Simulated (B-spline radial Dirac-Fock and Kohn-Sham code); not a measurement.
**Anomalous scattering factors of Mt, 556.6 eV to 4.392 keV**

These are calculated numbers from a radial atomic solver; the model is the dispersion relation over Dirac-Hartree-Slater subshell photoionisation cross sections, with the Kissel-Pratt high-energy constant (isolated atom, no bound-bound lines or fine structure). The forward scattering factor is f₀ + f′ + i f″.

Edges near this range: N1 2698.6 eV, N2 2476.1 eV, N3 1836.9 eV, N4 1484.9 eV, N5 1378.0 eV, N6 913.9 eV, N7 882.6 eV, O1 682.0 eV, O2 583.2 eV, O3 403.6 eV.

| hν (eV) | λ (Å) | f′ (e) | f″ (e) |
| --- | --- | --- | --- |
| 556.6 | 22.28 | -73.118 | 8.947 |
| 593.3 | 20.90 | -73.762 | 9.942 |
| 1000 | 12.40 | -108.602 | 56.910 |
| 1253.6 | 9.890 | -54.116 | 51.953 |
| 1437 | 8.628 | -48.656 | 50.474 |
| 1486.9 | 8.338 | -47.156 | 49.796 |
| 1800 | 6.888 | -33.836 | 43.833 |
| 1866 | 6.644 | -32.451 | 44.889 |
| 2000 | 6.199 | -28.152 | 41.647 |
| 2178 | 5.693 | -24.909 | 37.861 |
| 2455 | 5.050 | -22.097 | 32.896 |
| 2579 | 4.807 | -21.125 | 31.278 |
| 2781 | 4.458 | ? | ? |
| 2984.4 | 4.154 | -19.017 | 26.572 |
| 4000 | 3.100 | -18.162 | 18.150 |
| 4392 | 2.823 | -18.913 | 16.051 |

Problem. What are f′ and f″ at 2781 eV?

Solution. f′ = -19.935 and f″ = 29.026 electrons. By the optical theorem f″ corresponds to a photoabsorption cross section 2 rₑ λ f″ = 729000 b.
